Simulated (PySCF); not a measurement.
**Correlation energy of At²⁺ (astatine, charge +2)**

[Xe] 4f14 5d10 6s2 6p3, high-spin 4S determinant. Computed with PySCF 2.14 in x2c-TZVPPall, with the spin-free X2C one-electron Hamiltonian (Gaussian nucleus). Frozen: [Xe] 4f14 5d10; 5 electrons correlated.

```csv
level,correlation energy (mhartree)
CCSD,-61.97
(T),-1.30
CCSD(T),-63.27
```

Diagnostics: T1 = 0.0024, D1 = 0.0053, largest double amplitude 0.042.

**Question.** Is a single reference adequate?

**Answer.** Yes, within this model without spin-orbit coupling: T1 lies below 0.03 and no double amplitude reaches 0.07.

Spin-orbit coupling is strong in this species, so the high-spin LS determinant is a model state.
